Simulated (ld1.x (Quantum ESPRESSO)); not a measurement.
## Pa (Z = 91) PAW: all-electron and pseudo phase curves

Pa (Z = 91), PAW, made with ld1.x (Quantum ESPRESSO) 7.5 (PBE, non-relativistic). Core [Xe] 4f14 5d10, reference 5f2 6s2 6p6 6d1 7s0 7p0 (charge +2). Waves: 6s (bound): rcut 2.45, rcutus 2.65 bohr; 7s (bound, empty): rcut 2.45, rcutus 2.65 bohr; 6p (bound): rcut 2.85, rcutus 3.55 bohr; 7p (bound, empty): rcut 2.85, rcutus 3.55 bohr; 6d (bound): rcut 2.65, rcutus 3.50 bohr; 6d channel at -0.7 Ry: rcut 2.65, rcutus 3.50 bohr; 5f (bound): rcut 1.40, rcutus 1.50 bohr; 5f channel at -0.05 Ry: rcut 1.40, rcutus 1.50 bohr. Local part: all-electron potential smoothed inside 2.45 bohr (lloc = -2). Core correction: a·sin(br)/r model core inside 0.75 bohr. Augmentation charge: BESSEL, radius 1.30 bohr.

The phase is arctan(r·u′/u) with u = r·R(r), unwrapped; energies in Ry, scanned from -5 to 5 Ry. A pole is an energy at which the radial function vanishes at the test radius. The pseudo phase is shifted by a multiple of π to meet the all-electron one at the reference energy, and phase errors are pseudo minus all-electron; the curves can meet again beyond the range given. Levels narrower than the energy grid can be missing from the lists of poles.

```
channel  radius (bohr)  reference energy (Ry)  poles, all-electron      poles, pseudo  unbroken range about the reference energy with phases within 0.05 rad  phase error 1 Ry above the reference energy (rad)
      s           3.84                  -0.93          -3.42, 0.40  -3.42, 0.33, 2.57                                                              below 1.0                                             -0.007
      p           3.84                  -0.71          -2.41, 1.11        -2.41, 1.38                                                              below 1.8                                             +0.018
      d           3.84                  -1.09          -0.81, 2.61  -0.81, 2.28, 3.32                                                              below 2.3                                             +0.000
      f           3.84                  -1.49          -1.48, 1.20        -1.48, 1.20                                                              below 2.7                                             +0.000
```

The ghost test of this file was not conclusive. Its overlap operator is not positive definite in a basis up to 400 Ry (lowest eigenvalue p -0.03), so the file is unfit for use: the generalised eigenproblem breaks down once the basis is large enough, and its test numbers describe a broken file.

Phases in the p channel:

```csv
E (Ry),all-electron,pseudo
-5.00,1.435,1.436
-4.48,1.424,1.425
-3.96,1.409,1.410
-3.44,1.386,1.388
-2.92,1.339,1.341
-2.40,-1.585,-1.584
-1.88,-1.797,-1.795
-1.36,-1.910,-1.908
-0.84,-2.228,-2.227
-0.32,-3.817,-3.802
0.20,-4.494,-4.477
0.72,-4.651,-4.630
1.24,-4.729,-4.699
1.76,-4.792,-4.744
2.28,-4.868,-4.780
2.80,-5.024,-4.816
3.32,-5.869,-4.860
3.84,-7.451,-4.923
4.36,-7.685,-5.037
4.88,-7.765,-5.344
```

Cost: the calculation behind this took 2.7 s of wall time on one thread (processor not recorded).
